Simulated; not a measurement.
Results of a calculation; reference values are marked as such.
All-electron atom: Ac70+ in [Ar] 3d1. Level of theory: Dirac Kohn-Sham, PBE, spin-unpolarised, spherical densities, finite nucleus; open shells fill j = l - 1/2 first; Fermi nuclear charge, rms radius 5.6697 fm (a radial shooting solver on a logarithmic mesh with Libxc functionals).

Normalised radial functions P(r) = r R(r) (large component), r in bohr:

```
   r/bohr * 3s1/2 (the largest magnitude, 2.89, reaches the edge; | marks zero)
0.0008699                             |    *
  0.00108                             |    *
  0.00134                             |     *
 0.001663                             |      *
 0.002064                             |       *
 0.002541                             |        *
 0.003154                             |        *
 0.003914                             |         *
 0.004858                             |          *
 0.006029                             |          *
 0.007483                             |         *
 0.009287                             |        *
  0.01153                             |     *
  0.01431                             |  *
  0.01775                           * |
  0.02204                      *      |
  0.02735                 *           |
  0.03367             *               |
  0.04179             *               |
  0.05186                *            |
  0.06437                        *    |
  0.07989                             |      *
  0.09915                             |                  *
   0.1231                             |                         *
   0.1527                             |                          *
   0.1895                             |                    *
   0.2352                             |           *
    0.292                             |    *
   0.3624                             |*
   0.4497                             *
```

3s1/2: eigenvalue -9866.0 eV, 2 radial nodes at r = 0.0166, 0.0709 bohr, <r> = 0.146 bohr, 90 % of the charge inside 0.215 bohr.

The calculation behind this needed 0.09 s of wall time on one thread (processor not recorded).
